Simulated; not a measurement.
Q: Name a neutral molecule of C, N, Zn and H with HOMO–LUMO gap (PBE/def2-TZVPP) between 3.00 and 3.30 eV and HOMO–LUMO gap (ωB97M-V/def2-TZVPP) between 9.05 and 9.35 eV (PBE0-D4/def2-TZVP geometry).

A: `[CH3][Zn][CH]=N` (3.05 eV, 9.19 eV). Other molecules can fit too; these were computed, each in one conformer that needn't be the lowest.

Wall-clock time of a run on this molecule: PBE0-D4/def2-TZVP relaxation, 21 s. It ran on 4 threads of Arm Neoverse V2. Shared host; development build.
